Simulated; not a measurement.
One change: `C=CNCF` becomes `FCNC[SiH3]`.

PBE0-D4/def2-TZVP geometries, multiplicity 1. Each molecule was computed in one conformer, which needn't be the lowest.

| property | `C=CNCF` |
| --- | --- |
| HOMO–LUMO gap (ωB97M-V/def2-TZVPP) / eV | 11.04 |
| LUMO energy (PBE0/def2-TZVPP) / eV | 0.63 |
| LUMO energy (PBE/def2-TZVPP) / eV | -0.39 |
| HOMO–LUMO gap (B3LYP/def2-TZVPP) / eV | 6.55 |
| size of the dipole moment (PBE/def2-TZVPP) / D | 2.11 |
| size of the dipole moment (B3LYP/def2-TZVPP) / D | 2.17 |

Give the same properties after the change, and the shifts. (Estimate.)

The program gave:
| property | `FCNC[SiH3]` | shift |
| --- | --- | --- |
| HOMO–LUMO gap (ωB97M-V/def2-TZVPP) / eV | 11.78 | 0.74 |
| LUMO energy (PBE0/def2-TZVPP) / eV | 0.55 | -0.08 |
| LUMO energy (PBE/def2-TZVPP) / eV | -0.27 | 0.12 |
| HOMO–LUMO gap (B3LYP/def2-TZVPP) / eV | 7.42 | 0.87 |
| size of the dipole moment (PBE/def2-TZVPP) / D | 0.82 | -1.29 |
| size of the dipole moment (B3LYP/def2-TZVPP) / D | 0.92 | -1.25 |

With PBE0 the HOMO falls by 0.95 eV and the LUMO falls by 0.08 eV, so the gap widens by about 0.87 eV. PBE moves the HOMO by -0.66 eV and ωB97M-V by -1.10 eV. Dipoles are sizes alone; their direction can turn.

B3LYP here is the variant with VWN-RPA as its local correlation; programs differ in this.

Positive LUMOs are unbound, so they and the gaps depend on the basis.

Wall times of runs on species here (11 to 13 atoms): PBE0-D4/def2-TZVPP single point (2 runs), 1.9 to 2.8 s each; wB97M-V/def2-TZVPP single point (2 runs), 7.5 to 11 s each; B97M-V/def2-TZVPP single point, 17 s; PBE0-D4/def2-TZVP relaxation (2 runs), 19 to 25 s each; PBE0-D4/def2-TZVP vibrational analysis, 6.8 min. They ran on 4 threads of Arm Neoverse V2 (where recorded). Some hosts were shared, and the program was a development build.
